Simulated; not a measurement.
Nudged elastic band run: GeH$_{5}$NOSe

Input file:

```yaml
crystal:
  periodic: [false, false, false]
  atoms:
    - { symbol: "N", position_ang: [-0.549361, 1.128486, 0.742969] }
    - { symbol: Ge, position_ang: [0.285984, 0.033483, -0.434517] }
    - { symbol: O, position_ang: [1.582425, -0.614747, 0.585434] }
    - { symbol: Se, position_ang: [-1.259771, -1.569616, -1.175898] }
    - { symbol: H, position_ang: [0.079783, 1.710896, 1.288852] }
    - { symbol: H, position_ang: [-1.308041, 1.689018, 0.369077] }
    - { symbol: H, position_ang: [0.886416, 0.632122, -1.72342] }
    - { symbol: H, position_ang: [2.115354, -1.279311, 0.136196] }
    - { symbol: H, position_ang: [-1.744288, -1.776532, 0.194307] }
basis:
  gaussian: { orbitals: def2-SVP }
hamiltonian:
  xc: r2scanh
  dispersion: d4
neb:
  order_check: false
  images: 7
  f_tol: 0.05
  max_iterations: 31
  initial_path: idpp
  final_atoms:
    - { symbol: "N", position_ang: [-0.26792467, 1.25440562, 0.87854673] }
    - { symbol: Ge, position_ang: [0.17258308, -0.01456204, -0.35119666] }
    - { symbol: O, position_ang: [1.754106, -0.65396105, 0.12383982] }
    - { symbol: Se, position_ang: [-1.59873806, -1.5460284, -0.16459254] }
    - { symbol: H, position_ang: [0.40347561, 2.011176, 0.97415437] }
    - { symbol: H, position_ang: [-1.20387417, 1.64023138, 0.79833726] }
    - { symbol: H, position_ang: [0.40070761, 0.38430261, -1.81378244] }
    - { symbol: H, position_ang: [1.74274006, -1.00262484, 1.02276758] }
    - { symbol: H, position_ang: [-1.31457447, -2.11914028, -1.48507411] }
```

Launched with:

```bash
$ dft run input.yaml --threads 2 --pin off --max-ram 3072MiB --backend cpu --events-out ev --progress --plain --runs-dir out
```

Output, in part (warnings, iteration lines, the closing report on the highest movable image, with atoms numbered from 0):

```
NEB end point (image 0): max|allowed force component| = 1.381e-2 eV/Å (the criterion of neb.relax_end_points is 1.000e-2)
NEB end point (image 8): max|allowed force component| = 5.118e-3 eV/Å (the criterion of neb.relax_end_points is 1.000e-2)
NEB iter   1: max|band force component| = 1.290e0 eV/Å  barrier→ = 0.5314 eV  barrier← = 0.5632 eV  Δτ_max = 0.2000 Å  (237 SCF iters)
NEB iter   2: max|band force component| = 7.228e-1 eV/Å  barrier→ = 0.2945 eV  barrier← = 0.3263 eV  Δτ_max = 0.2000 Å  (197 SCF iters)
NEB iter   3: max|band force component| = 7.474e-1 eV/Å  barrier→ = 0.2177 eV  barrier← = 0.2495 eV  Δτ_max = 0.1016 Å  (191 SCF iters)
NEB iter   4: max|band force component| = 4.690e-1 eV/Å  barrier→ = 0.1709 eV  barrier← = 0.2027 eV  CI = image 3  Δτ_max = 0.1006 Å  (179 SCF iters)
NEB iter   5: max|band force component| = 2.760e-1 eV/Å  barrier→ = 0.1372 eV  barrier← = 0.1690 eV  CI = image 3  Δτ_max = 0.1986 Å  (186 SCF iters)
NEB iter   6: max|band force component| = 3.047e-1 eV/Å  barrier→ = 0.1023 eV  barrier← = 0.1341 eV  CI = image 3  Δτ_max = 0.1000 Å  (191 SCF iters)
NEB iter   7: max|band force component| = 3.035e-1 eV/Å  barrier→ = 0.1093 eV  barrier← = 0.1411 eV  CI = image 3  Δτ_max = 0.0501 Å  (184 SCF iters)
NEB iter   8: max|band force component| = 1.624e-1 eV/Å  barrier→ = 0.1099 eV  barrier← = 0.1417 eV  CI = image 3  Δτ_max = 0.1004 Å  (171 SCF iters)
NEB iter   9: max|band force component| = 1.480e-1 eV/Å  barrier→ = 0.0979 eV  barrier← = 0.1297 eV  CI = image 3  Δτ_max = 0.1003 Å  (175 SCF iters)
NEB iter  10: max|band force component| = 2.084e-1 eV/Å  barrier→ = 0.0850 eV  barrier← = 0.1168 eV  CI = image 3  Δτ_max = 0.0503 Å  (184 SCF iters)
NEB iter  11: max|band force component| = 2.005e-1 eV/Å  barrier→ = 0.0805 eV  barrier← = 0.1123 eV  CI = image 3  Δτ_max = 0.0500 Å  (171 SCF iters)
NEB iter  12: max|band force component| = 1.546e-1 eV/Å  barrier→ = 0.0728 eV  barrier← = 0.1046 eV  CI = image 3  Δτ_max = 0.0500 Å  (171 SCF iters)
NEB iter  13: max|band force component| = 7.567e-2 eV/Å  barrier→ = 0.0684 eV  barrier← = 0.1002 eV  CI = image 3  Δτ_max = 0.1000 Å  (170 SCF iters)
NEB iter  14: max|band force component| = 1.315e-1 eV/Å  barrier→ = 0.0633 eV  barrier← = 0.0951 eV  CI = image 3  Δτ_max = 0.0500 Å  (181 SCF iters)
NEB iter  15: max|band force component| = 1.357e-1 eV/Å  barrier→ = 0.0621 eV  barrier← = 0.0939 eV  CI = image 3  Δτ_max = 0.0251 Å  (163 SCF iters)
NEB iter  16: max|band force component| = 9.872e-2 eV/Å  barrier→ = 0.0616 eV  barrier← = 0.0934 eV  CI = image 3  Δτ_max = 0.0251 Å  (167 SCF iters)
NEB iter  17: max|band force component| = 1.018e-1 eV/Å  barrier→ = 0.0607 eV  barrier← = 0.0925 eV  CI = image 3  Δτ_max = 0.0501 Å  (166 SCF iters)
NEB iter  18: max|band force component| = 3.686e-1 eV/Å  barrier→ = 0.0581 eV  barrier← = 0.0899 eV  CI = image 3  Δτ_max = 0.0252 Å  (171 SCF iters)
NEB iter  19: max|band force component| = 1.128e-1 eV/Å  barrier→ = 0.0552 eV  barrier← = 0.0870 eV  CI = image 3  Δτ_max = 0.0501 Å  (168 SCF iters)
NEB iter  20: max|band force component| = 9.597e-2 eV/Å  barrier→ = 0.0545 eV  barrier← = 0.0863 eV  CI = image 3  Δτ_max = 0.0500 Å  (163 SCF iters)
NEB iter  21: max|band force component| = 8.185e-2 eV/Å  barrier→ = 0.0537 eV  barrier← = 0.0855 eV  CI = image 3  Δτ_max = 0.0499 Å  (169 SCF iters)
NEB iter  22: max|band force component| = 6.697e-2 eV/Å  barrier→ = 0.0529 eV  barrier← = 0.0847 eV  CI = image 3  Δτ_max = 0.0501 Å  (171 SCF iters)
NEB iter  23: max|band force component| = 5.181e-2 eV/Å  barrier→ = 0.0521 eV  barrier← = 0.0839 eV  CI = image 3  Δτ_max = 0.0404 Å  (167 SCF iters)
NEB iter  24: max|band force component| = 4.581e-2 eV/Å  barrier→ = 0.0515 eV  barrier← = 0.0833 eV  CI = image 3  Δτ_max = 0.0000 Å  (358 SCF iters)
Total energy: -125467.57873508 eV, -4610.8484735350 hartree
Atom 0 at    -0.151267     0.813153     1.040905 Å, force     0.000675    -0.016374    -0.038194 eV/Å
Atom 1 at     0.294336     0.076767    -0.568987 Å, force     0.002901     0.001975     0.006596 eV/Å
Atom 2 at     1.927543    -0.594915    -0.458730 Å, force    -0.006023    -0.002992     0.007947 eV/Å
Atom 3 at    -1.245278    -1.665072    -0.971899 Å, force    -0.002668     0.005358    -0.002558 eV/Å
Atom 4 at     0.221760     1.745530     1.199235 Å, force    -0.014989     0.000607     0.004805 eV/Å
Atom 5 at    -1.139092     0.804852     1.273883 Å, force     0.009319     0.014645     0.017082 eV/Å
Atom 6 at     0.418201     1.036180    -1.756163 Å, force     0.002123     0.000613     0.004605 eV/Å
Atom 7 at     2.010778    -1.184292     0.300320 Å, force     0.007634    -0.000179    -0.003193 eV/Å
Atom 8 at    -2.248479    -1.078403    -0.075563 Å, force     0.001028    -0.003653     0.002910 eV/Å
Dipole moment:    -0.283461     0.353172     0.358546 e Å
```

It converged. Beside the main top the profile has a ripple of under 15 meV (maxima at images 3, 6), which may be a very shallow well or noise. A structure lower than the first end lies on the path between it and the top, so the climb from that side starts below the end, which may itself be a saddle point or a shallow side well. A vibrational analysis at the climbing image gives one clearly imaginary mode, 192i cm⁻¹: a first-order saddle point.

Final band (atoms are numbered from 1 in the order of the input):

| image | path coordinate (Å) | energy (eV) | dihedral H7–Ge2–Se4–H9 (°) |
| --- | --- | --- | --- |
| 0 | 0.00 | 0.000 | -173 |
| 1 | 0.81 | -0.005 | -157 |
| 2 | 1.62 | -0.009 | -145 |
| 3 | 2.42 | 0.051 | -106 |
| 4 | 3.20 | 0.023 | -79 |
| 5 | 3.97 | 0.019 | -55 |
| 6 | 4.75 | 0.031 | -35 |
| 7 | 5.52 | 0.001 | 1 |
| 8 | 6.29 | -0.032 | 31 |

Time of the run: 13 min on 2 threads of Arm Neoverse V2, on a shared host, peak memory 0.35 GiB.
